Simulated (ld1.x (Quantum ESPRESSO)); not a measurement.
## palladium (Pd): excitation energies, all-electron against ultrasoft

```json
{
 "Element": "palladium",
 "Generator": "ld1.x (Quantum ESPRESSO) 7.5",
 "Type": "ultrasoft",
 "Functional": "PBE",
 "Relativity": "scalar-relativistic",
 "Frozen core": "[Kr]",
 "Valence charge": "10",
 "Reference configuration": "4d10 5s0 5p0",
 "Partial waves": "5s (bound, empty): rcut 2.00, rcutus 2.10 bohr; 5s channel at 2.65 Ry: rcut 2.00, rcutus 2.10 bohr; 5p (bound, empty): rcut 2.75, rcutus 2.90 bohr; 5p channel at 1.55 Ry: rcut 2.75, rcutus 2.90 bohr; 4d (bound): rcut 1.20, rcutus 1.50 bohr; 4d channel at 1 Ry: rcut 1.20, rcutus 1.50 bohr",
 "Local potential": "all-electron potential smoothed inside 2.40 bohr (lloc = -1)",
 "Core correction": "Bessel-smoothed model core, default radius (core density twice the valence density)",
 "Augmentation charge": "built from norm-conserving waves at rcut, not smoothed further"
}
```

Energies are relative to the spin-unpolarised reference configuration 4d10 5s0 5p0; without spin polarisation the order of configurations can differ from experiment. Not all tests gave a result: 2 of 7 tests not solved or not reliable. Left out of the table: 4d9 5s1 5p0 (solver errors, printed error -3.3 eV); 4d8 5s1 5p0 (solver errors, printed error -4.0 eV).

Its overlap operator is not positive definite in a basis up to 400 Ry (lowest eigenvalue s -0.01), so the file is unfit for use: the generalised eigenproblem breaks down once the basis is large enough, and its test numbers describe a broken file.

```tsv
valence configuration	charge	ΔE all-electron (eV)	error AE − PS (meV)
4d9 5s0 5p0	+1	9.115	-19
4d8 5s0 5p0	+2	29.934	-153
4d7 5s0 5p0	+3	64.293	-557
4d9 5s0 5p1	0	5.239	-34
4d6 5s0 5p0	+4	113.639	-1419
```

The ghost test of this file was not conclusive.

The calculation behind this took 1.5 s on one thread (processor not recorded).
